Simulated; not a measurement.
All-electron atom: the hafnium ion Hf+ in [Xe] 4f14 5d1 6s2 (the NIST ground configuration). All-electron calculation, Dirac Kohn-Sham, BLYP, spin-unpolarised, spherical densities, finite nucleus; open shells fill j = l - 1/2 first; Fermi nuclear charge, rms radius 5.347 fm. Program: a radial shooting solver on a logarithmic mesh with Libxc functionals.

Spin-orbit splittings of the eigenvalues, e(l+1/2) - e(l-1/2), with zeta = 2 splitting/(2l+1) and mean radii in bohr:

shell  occ.  splitting (eV)  zeta (eV)  <r> j=l-1/2  <r> j=l+1/2
2p        6            1192      794.8      0.06612      0.07384
3p        6           255.5      170.3       0.1981       0.2125
3d       10           55.73      22.29       0.1863       0.1908
4p        6           58.50      39.00       0.4746       0.5075
4d       10           10.71      4.284       0.5286       0.5401
4f       14           1.746     0.4988       0.6697       0.6822
5p        6           7.863      5.242        1.261        1.369
5d        1          0.5595     0.2238        2.138        2.212

Cost: the calculation behind this took 0.2 s on one thread (processor not recorded).
